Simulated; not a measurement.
Coupled-cluster diagnostics for (OMe)2Ti(OSiH2)2O (C2H10O5Si2Ti).

Geometry of the singlet (PBE-D4/def2-SVP):

```xyz
20

Ti    0.300    0.178    0.181
O    -0.501    1.736   -0.101
C    -1.470    2.660   -0.489
O     1.813    0.404    1.106
C     2.677    1.309    1.728
O    -0.833   -0.979    1.027
Si   -1.529   -2.438    0.583
O    -1.020   -2.829   -0.968
Si    0.038   -2.116   -2.060
O     0.609   -0.685   -1.400
H    -1.187    3.684   -0.156
H    -2.460    2.414   -0.042
H    -1.584    2.678   -1.596
H     3.688    1.265    1.264
H     2.789    1.063    2.808
H     2.305    2.356    1.648
H    -3.023   -2.305    0.579
H    -1.083   -3.517    1.525
H     1.183   -3.053   -2.309
H    -0.711   -1.826   -3.328
```

Correlated methods freeze 22 core orbitals; core or outer-core shells of Ti are correlated, in sets that lack core-valence functions.

(1) Estimate the CCSD(T) correlation energy, the shares of MP2 and (T), T1 and the reference's ⟨S²⟩ for: charge 0, singlet, own geometry in def2-TZVP; and the rough time on 2 threads of AMD EPYC 7R13 on a shared host and a share (18 GiB) of an NVIDIA H100 80GB HBM3.

## Answers

(1) 
```
                          state      basis  correlation (eV)  MP2 share (%)  (T) share (%)     T1  ⟨S²⟩ (pure)  wall time
charge 0, singlet, own geometry  def2-TZVP           -61.532           93.9            4.3  0.020  0.00 (0.00)       51 s
```
Customary marks for T1 are 0.02 (closed shells), 0.045 (open shells) and about 0.05 (3d metals). T1 stays under 0.02 throughout.
